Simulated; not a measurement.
Results of a calculation; reference values are marked as such.
The ytterbium ion Yb2+, configuration [Kr] 4d10 4f14 5s2 5p5 6s1 (not the ground configuration).

Level of theory: scalar-relativistic Kohn-Sham, LDA (Slater exchange, VWN5 correlation), spin-polarised, spherical densities, point nucleus; open shells are filled with parallel spins first (spin-orbit coupling, left out, can overturn this in heavy ions) (a radial shooting solver on a logarithmic mesh with Libxc functionals).

Energy parts (eV):
part                      energy
total                 -382305.71
kinetic                416580.58
electron-nucleus      -940009.90
Hartree                148840.13
exchange-correlation    -7716.51

Orbitals (lengths in bohr, moments of r in powers of bohr; <r^-3> diverges for s and p1/2; r(max) is where P^2 peaks):
| orbital | occ. | eigenvalue (eV) | <r^-3> | r(max) | <1/r> |
|---|---|---|---|---|---|
| 1s up | 1 | -61212.93 | - | 0.01238 | 80.60 |
| 1s down | 1 | -61212.83 | - | 0.01238 | 80.60 |
| 2s up | 1 | -10389.08 | - | 0.07063 | 18.79 |
| 2s down | 1 | -10389.03 | - | 0.07063 | 18.79 |
| 2p up | 3 | -9162.148 | 15960 | 0.05757 | 17.26 |
| 2p down | 3 | -9162.071 | 15960 | 0.05757 | 17.26 |
| 3s up | 1 | -2356.554 | - | 0.1996 | 6.940 |
| 3s down | 1 | -2356.510 | - | 0.1996 | 6.940 |
| 3p up | 3 | -1986.757 | 3481 | 0.1967 | 6.462 |
| 3p down | 3 | -1986.706 | 3481 | 0.1967 | 6.462 |
| 3d up | 5 | -1535.802 | 457.8 | 0.1602 | 6.122 |
| 3d down | 5 | -1535.748 | 457.8 | 0.1602 | 6.122 |
| 4s up | 1 | -479.3001 | - | 0.4552 | 2.935 |
| 4s down | 1 | -479.2155 | - | 0.4552 | 2.936 |
| 4p up | 3 | -357.9246 | 791.5 | 0.4765 | 2.677 |
| 4p down | 3 | -357.8250 | 791.7 | 0.4765 | 2.678 |
| 4d up | 5 | -198.1927 | 87.43 | 0.4911 | 2.365 |
| 4d down | 5 | -198.0525 | 87.51 | 0.4911 | 2.366 |
| 4f up | 7 | -23.6982 | 12.41 | 0.4832 | 1.744 |
| 4f down | 7 | -23.3504 | 12.53 | 0.4827 | 1.754 |
| 5s up | 1 | -75.9131 | - | 1.068 | 1.108 |
| 5s down | 1 | -75.0616 | - | 1.066 | 1.110 |
| 5p up | 3 | -47.8370 | 100.5 | 1.223 | 0.9214 |
| 5p down | 2 | -46.8934 | 101.1 | 1.221 | 0.9236 |
| 5d up | 0 | -17.4008 | 4.642 | 1.753 | 0.5771 |
| 5d down | 0 | -16.3043 | 4.682 | 1.745 | 0.5784 |
| 5f up | 0 | -4.7984 | 0.1246 | 4.971 | 0.2074 |
| 5f down | 0 | -4.4390 | 0.08150 | 5.496 | 0.1869 |
| 6s up | 1 | -18.0816 | - | 2.771 | 0.4134 |
| 6s down | 0 | -16.9707 | - | 2.776 | 0.4088 |
| 6p up | 0 | -12.6646 | 13.91 | 3.406 | 0.3380 |
| 6p down | 0 | -11.7591 | 12.73 | 3.476 | 0.3267 |
| 7s up | 0 | -7.1098 | - | 5.999 | 0.2093 |
| 7s down | 0 | -6.8605 | - | 6.162 | 0.2038 |

The highest occupied level is 6s up at -18.082 eV. Summed over all electrons, <r^2> = 42.98 bohr^2, which gives a Langevin (diamagnetic) susceptibility term of -34 x 10^-6 cm^3/mol.

The calculation behind this took 0.35 s on one thread (processor not recorded).
